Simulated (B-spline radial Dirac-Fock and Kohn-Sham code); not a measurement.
## Relativistic shifts of the levels of At³⁺

System: At³⁺, configuration [Xe] 4f14 5d10 6s2 6p2.

Both columns are ΔSCF binding energies of the configuration average from a radial finite-basis atomic code: non-relativistic Hartree-Fock with a point nucleus, and Dirac-Fock with a finite nucleus and the Coulomb interaction alone, averaged over the two j levels with weights 2j+1.

| shell | Hartree-Fock (eV) | Dirac-Fock (eV) | shift (eV) | shift (%) |
| --- | --- | --- | --- | --- |
| 1s | 85734.6 | 96318.2 | +10583.67 | +12.34 |
| 2s | 14727.2 | 17601.8 | +2874.58 | +19.52 |
| 2p | 14180.3 | 15157.6 | +977.30 | +6.89 |
| 3s | 3647.9 | 4375.0 | +727.17 | +19.93 |
| 3p | 3385.8 | 3661.3 | +275.56 | +8.14 |
| 3d | 2901.7 | 2875.1 | -26.60 | -0.92 |
| 4s | 900.9 | 1089.1 | +188.14 | +20.88 |
| 4p | 782.9 | 849.3 | +66.35 | +8.48 |
| 4d | 565.8 | 555.1 | -10.65 | -1.88 |
| 4f | 267.4 | 241.6 | -25.76 | -9.63 |
| 5s | 201.1 | 239.1 | +38.05 | +18.92 |
| 5p | 157.1 | 166.9 | +9.77 | +6.22 |
| 5d | 82.23 | 77.36 | -4.87 | -5.93 |
| 6s | 45.29 | 51.42 | +6.13 | +13.54 |
| 6p | 35.74 | 36.70 | +0.96 | +2.69 |

Relativity binds 1s, 2s, 2p, 3s, 3p, 4s, 4p, 5s, 5p, 6s, 6p more strongly, among those listed most of all 4s in relative terms, and 3d, 4d, 4f, 5d more weakly, because the contracted s and p shells screen the nucleus better.

Values without a named source are computed, but for edge energies of neutral atoms, which are taken from tables.
